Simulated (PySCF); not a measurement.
A side-by-side comparison of computed properties.

First species: C6H10OP2.
Geometry (GFN2-xTB, Å), atoms numbered from 1 in this order:
```xyz
19
C6H10OP2 angstrom
O      1.6462    2.0075    0.2425
P      0.7577    0.8421    0.2394
C      1.6440   -0.7559    0.5211
P      2.9166   -1.1087   -0.7869
C     -0.5379    0.8352    1.4966
C     -1.7066    0.2517    1.2735
C     -2.0662   -0.4720    0.0124
C     -1.4201    0.0679   -1.2254
C     -0.2168    0.6217   -1.2630
H      0.9418   -1.5903    0.5754
H      2.1552   -0.6742    1.4864
H      3.3775    0.2033   -0.8604
H      2.0485   -0.9162   -1.8660
H     -0.3258    1.3807    2.4060
H     -2.4815    0.2734    2.0299
H     -1.7792   -1.5249    0.1231
H     -3.1517   -0.4582   -0.1128
H     -2.0082   -0.0197   -2.1308
H      0.1967    1.0459   -2.1684
```

Second species: C9H14O.
Numbering: `[CH2:1]=[C:2]1[CH2:3][C@@H:4]([CH:5]=[O:6])[C@H:7]1[CH2:8][CH2:9][CH3:10]` (hydrogens: H11, H12 on C1; H13, H14 on C3; H15 on C4; H16 on C5; H17 on C7; H18, H19 on C8; H20, H21 on C9; H22, H23, H24 on C10)

Levels: PBE0/pcSseg-1 for dipole moment, HOMO energy, LUMO energy and HOMO–LUMO gap; GFN2-xTB for rotational constant A and rotational constant C. Geometries: GFN2-xTB. Each species is one conformer at its optimised geometry, gas phase, non-relativistic unless stated. Electronic properties by PySCF.

Dipoles, sizes and rotational constants follow the conformer. The torsions of the flexible species, by atom-mapped SMILES:
- `[O:1]=[P:2]1([CH2:3][PH2:4])[CH:5]=[CH:6][CH2:7][CH:8]=[CH:9]1`: O1–P2–C3–P4 -61°, H–P4–C3–P2 41°, H–P4–C3–P2 -52°
- `[CH2:1]=[C:2]1[CH2:3][C@@H:4]([CH:5]=[O:6])[C@H:7]1[CH2:8][CH2:9][CH3:10]`: C3–C4–C5–O6 -126°, C4–C7–C8–C9 -61°, C7–C8–C9–C10 -62°

| property | column X | column Y |
| --- | --- | --- |
| dipole moment | 2.65 D | 5.08 D |
| HOMO energy | -7.17 eV | -7.15 eV |
| LUMO energy | -0.68 eV | -1.01 eV |
| HOMO–LUMO gap | 6.49 eV | 6.14 eV |
| rotational constant A | 1.484 GHz | 1.929 GHz |
| rotational constant C | 0.734 GHz | 0.766 GHz |

**Question.** Which column belongs to which species?

**Answer.** Column X is the second species and column Y the first. The first has 19 atoms and 84 electrons, the second 24 and 76.

**Question.** How does each property change from the first species to the second?

**Answer.** dipole moment -2.43 D; HOMO energy -0.02 eV; LUMO energy +0.33 eV; HOMO–LUMO gap +0.35 eV; rotational constant A -0.445 GHz; rotational constant C -0.032 GHz.

On the first: A dipole of 5.08 D is allowed in C1, and pure rotational transitions are dipole-allowed. In atomic units the dipole is 2.00 e·bohr (1 au = 2.5417 D).

On the second: The dipole equals about 8.8 × 10⁻³⁰ C·m (1 D = 3.33564 × 10⁻³⁰ C·m).

Cost: of two timed runs behind this (PBE0/pcSseg-1 NMR shielding; inputs of 19 to 24 atoms), the shorter took 55 s of wall time and the longer 3.5 min, on one thread of Arm Neoverse V1 or Intel Xeon at 2.5 GHz. The hosts were shared with other jobs.
